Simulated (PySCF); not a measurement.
Compounds:
1. `C=C1C=CC1=C`, C6H6
2. 1,1,1-trichloro-2-fluoroethane (SMILES FCC(Cl)(Cl)Cl)
3. `InChI=1S/C5H5NO2/c1-2-4-6-3-5(7)8-4/h2-3,7H,1H2`
4. `C=CC(=O)NC`, C4H7NO
5. SMILES C/N=C\CC=O, C4H7NO
6. `C1=CC[C@H]1C#C`, C6H6

[PySCF 2.14.0 with density-fitted response routines: GFN2-xTB structure; NMR shieldings at PBE0/pcSseg-1/GIAO; single conformer; gas phase; fast rotation and ring inversion assumed for equivalent nuclei; relativity neglected]

Referencing at the same level of theory: TMS for $^{1}$H (31.72 ppm), $^{13}$C (186.93 ppm). Acid and N–H amide carbonyl carbons lie up to 10 ppm further downfield in solution (hydrogen bonding). Shifts are as computed. Against solution values, carbons near 30 ppm lie about +3 ppm off and those near 130 ppm about +5 ppm; carbons on Cl a further +6 ppm. Of 1211 compounds with measured shifts, 218 miss one by over three times the rms of a fit or turn the order of signals round; such compounds aren't used in these exercises. Carbons bonded to Cl come out too deshielded. OH and NH positions are gas-phase values without hydrogen bonding to other molecules.

Problem. Which show a $^{13}$C signal above 185 ppm?

Solution. 5 (196.2: aldehyde carbonyl carbon).

Problem. Which show a $^{1}$H signal above 9 ppm from a carbon-bound hydrogen?

Solution. 5 (9.77: hydrogen on an aldehyde carbonyl carbon).

Problem. Which give exactly 6 $^{13}$C signals?

Solution. 6 (δ 147.4, 146.5, 88.9, 77.4, 41.1, 33.8).

Time and hardware: 6 timed runs behind this (PBE0/pcSseg-1 NMR shielding; inputs of 8 to 13 atoms) took 8.9 to 32 s of wall time each (median 14 s), on one thread of Arm Neoverse N1 or Arm Neoverse V1 (where recorded). Some hosts were shared with other jobs.
